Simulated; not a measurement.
`COB(C)[SeH]` + `CC(=N)[SeH]` → `CB([SeH])[SeH]` + `COC(C)=N`  (formal exchange of groups at a B–O bond)

Computed with an electronic-structure code on PBE0-D4/def2-TZVP structures; ΔE is electronic, products minus reactants. CBS: MP2 limit from def2 TZ/QZ plus the TZ coupled-cluster correction, frozen cores. DFT in def2-TZVPP. B3LYP here is the variant with VWN-RPA as its local correlation; programs differ in this. For Se outer-core shells are correlated without core-valence functions, which leaves a few kJ/mol of doubt a bond. Scalar relativity is left out up to krypton. One conformer a species, not always the lowest.

`COB(C)[SeH]`:

Z-matrix (Å, degrees):
```
C
O 1 1.412
H 1 1.089 2 107.8
H 1 1.094 2 110.9 3 -119.4
H 1 1.094 2 110.9 3 119.4
B 2 1.349 1 123.2 3 -179.9
Se 6 1.977 2 118.7 1 -0.0
C 6 1.564 2 119.5 1 -180.0
H 7 1.466 6 94.0 2 180.0
H 8 1.094 6 111.1 2 -120.9
H 8 1.092 6 111.2 2 -0.1
H 8 1.094 6 111.1 2 120.8
```

`CC(=N)[SeH]`:

Cartesian coordinates in Å:
```
C 0.970 -0.203 0.335
C -0.332 -0.162 -0.394
N -0.548 -0.886 -1.399
Se -1.660 1.068 0.301
H 0.816 -0.490 1.378
H 1.445 0.781 0.328
H 1.624 -0.927 -0.150
H -1.473 -0.763 -1.804
H -0.841 1.583 1.404
```

`CB([SeH])[SeH]`:

```xyz
9

C     0.159    0.988   -0.678
B     0.148   -0.303    0.205
Se    1.842   -1.085    0.715
Se   -1.486   -1.148    0.806
H    -0.379    0.811   -1.614
H     1.162    1.341   -0.928
H    -0.367    1.801   -0.167
H     1.318   -2.216    1.495
H    -2.398   -0.190    0.165
```

`COC(C)=N`:

```xyz
12

C     0.439   -0.053   -1.887
O     0.783   -0.002   -0.511
C    -0.244    0.007    0.351
C     0.259    0.062    1.759
N    -1.439   -0.029   -0.060
H     1.384   -0.053   -2.428
H    -0.131   -0.957   -2.109
H    -0.165    0.812   -2.167
H     0.894   -0.803    1.961
H    -0.567    0.075    2.468
H     0.872    0.955    1.901
H    -2.086   -0.015    0.722
```

Q: Is it downhill or uphill in electronic energy at CCSD(T)/CBS, and by how much? (An estimate is asked.)

A: The calculation gave: Uphill: ΔE = +0.30 eV.

Q: What do these levels give: r2SCAN-D4, PBE0-D4, B3LYP-D4, ωB97X-V, ωB97M-V, B2PLYP, HF/def2-TZVPP, MP2/def2-TZVPP, SCS-MP2/def2-TZVPP, HF/def2-QZVPP, MP2/def2-QZVPP, HF/CBS(def2)? (Best estimate.)

A: Computed: r2SCAN-D4 0.28, PBE0-D4 0.23, B3LYP-D4 0.34, ωB97X-V 0.24, ωB97M-V 0.28, B2PLYP 0.32, HF/def2-TZVPP 0.24, MP2/def2-TZVPP 0.30, SCS-MP2/def2-TZVPP 0.32, HF/def2-QZVPP 0.25, MP2/def2-QZVPP 0.30, HF/CBS(def2) 0.25 eV.

Largest T1 diagnostic among the species: 0.013.

From PBE to PBE0 (25 % exact exchange), in def2-TZVPP and without D4, ΔE moves by −0.05 eV. In def2-TZVPP, CCSD(T) changes the Hartree–Fock value by +0.06 eV (the triples alone add +0.01 eV) and MP2 changes it by +0.06 eV.

Wall times of runs on species here (9 to 12 atoms): PBE0-D4/def2-TZVPP single point (4 runs), 2.2 to 6 s each on 2 to 4 threads; r2SCAN-D4/def2-TZVPP single point (4 runs), 3.7 to 7 s each on 2 to 4 threads; wB97X-V/def2-TZVPP single point (4 runs), 5.5 to 13 s each on 2 to 4 threads; wB97M-V/def2-TZVPP single point (4 runs), 8 to 19 s each on 2 to 4 threads; PBE0-D4/def2-TZVP relaxation (4 runs), 16 to 52 s each on 2 to 4 threads, plus one NVIDIA H100 GPU for one of the runs; CCSD(T)/def2-TZVPP single point (4 runs), 2.4 s to 4.9 min each on 2 to 4 threads, plus one NVIDIA H100 GPU for one of the runs. They ran on various AMD EPYC, Arm Neoverse and Intel Xeon processors. The hosts and some GPUs were shared, and the program was a development build.
